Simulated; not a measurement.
Gas-phase electronic energies from the program, PBE0-D4/def2-TZVP geometries. CCSD(T)/CBS adds triple-zeta CCSD(T) − MP2 to the extrapolated MP2 energy (def2 sets, frozen cores). This one scheme is used for every species. Functionals use def2-TZVPP. One conformer a species, not always the lowest.

`CCB(S)Cl` + HCl → `CCB(Cl)Cl` + H₂S  (ligand exchange at a B–S bond)

CCSD(T)/CBS gives -0.11 eV.

Another level gave -0.13 eV. Which?
A. HF/def2-TZVPP
B. revPBE-D4/def2-TZVPP
C. r2SCAN0-D4/def2-TZVPP
D. BHLYP/def2-TZVPP

C. r2SCAN0-D4 -0.13, HF/def2-TZVPP -0.21, revPBE-D4 -0.08, BHLYP -0.17 eV.

What do rigid-rotor, harmonic-oscillator terms from PBE0-D4/def2-TZVP frequencies (298.15 K, 1 bar) make of the CCSD(T)/CBS value? (An estimate is asked.)

Computed: ΔZPE = -0.02 eV, ΔH = -0.13 eV, ΔS = 8 J/(mol·K), ΔG = -0.15 eV. Modes under 50 cm⁻¹ make the entropy rough.

Largest T1 diagnostic among the species: 0.012.

In def2-TZVPP, CCSD(T) changes the Hartree–Fock value by +0.10 eV (the triples alone add +0.02 eV) and MP2 changes it by +0.10 eV. At CCSD(T), def2-SVP lies −0.06 eV from the extrapolated value and def2-TZVPP −0.01 eV.

CCSD(T)/CBS has its own doubt, a few kJ/mol and more with outer-core shells, so smaller differences from it don't rank the levels.

Wall times of runs on species here (2 to 11 atoms): revPBE-D4/def2-TZVPP single point (4 runs), 0.15 to 2.3 s each; PBE0-D4/def2-TZVP vibrational analysis (4 runs), 1.5 s to 2.8 min each. They ran on 2 to 4 threads of Arm Neoverse V1 (where recorded). Some hosts were shared, and the program was a development build.
